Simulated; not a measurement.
Values are calculated unless marked as measured or tabulated.
Mc, 115 electrons, occupied as [Rn] 5f14 6d10 7s2 7p3 (a chosen configuration; the ground configuration is not known). Code: a radial shooting solver on a logarithmic mesh with Libxc functionals. Model: scalar-relativistic Kohn-Sham, OLYP, spin-polarised, spherical densities, point nucleus; open shells are filled with parallel spins first (spin-orbit coupling, left out, can overturn this in heavy ions).

Normalised radial functions P(r) = r R(r), r in bohr:

r	6p down
0.0009797	0.0071
0.001596	0.0147
0.0026	0.0299
0.004202	0.0584
0.006845	0.1095
0.01115	0.1846
0.01802	0.2515
0.02936	0.2080
0.04782	-0.0680
0.07791	-0.3441
0.1259	0.0282
0.2051	0.4533
0.3341	-0.4394
0.54	-0.2457
0.8797	1.1064
1.433	0.7457
2.334	0.1122
3.773	0.0035
6.146	0.0000
10.01	0.0000

6p down: eigenvalue -85.726 eV, 4 radial nodes at r = 0.0436, 0.123, 0.275, 0.585 bohr, <r> = 1.08 bohr, 90 % of the charge inside 1.52 bohr.

Time and hardware: the run behind this took 0.42 s of wall time on one thread (processor not recorded).
